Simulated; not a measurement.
Reaction (formal exchange of groups at the Si–N bond): `C=N/C=N/[SiH3]` + `CO[SiH2]C` → `CO[SiH2]C[SiH3]` + `C=NC=N`

Computed with an electronic-structure code on PBE0-D4/def2-TZVP structures; ΔE is electronic, products minus reactants. CCSD(T)/CBS is the MP2 limit (def2-TZVPP, def2-QZVPP) plus CCSD(T) − MP2 in def2-TZVPP, frozen cores. Functionals use def2-TZVPP. One conformer a species, not always the lowest.

| level | ΔE (kJ/mol) |
| --- | --- |
| PBE0-D4 | 30.7 |
| PBE0 | 31.3 |
| MP2/def2-TZVPP | 35.9 |
| MP2/CBS(def2) | 37.6 |

Q: What does CCSD(T)/CBS give? (Estimate.)

A: the program gave: +32.2 kJ/mol. The listed levels differ from it by -1.5, -0.9, 3.7, 5.4 kJ/mol.

Largest T1 diagnostic among the species: 0.015.

In def2-TZVPP, CCSD(T) changes the Hartree–Fock value by −12.8 kJ/mol (the triples alone add −1.2 kJ/mol) and MP2 changes it by −7.4 kJ/mol.

CCSD(T)/CBS has its own doubt, a few kJ/mol and more with outer-core shells, so smaller differences from it don't rank the levels.

Wall times of runs on species here: PBE0-D4/def2-TZVP vibrational analysis (2 runs), 77 s to 1.8 min each. They ran on 2 to 4 threads of Arm Neoverse V2 (where recorded). Some shared hosts; development build.
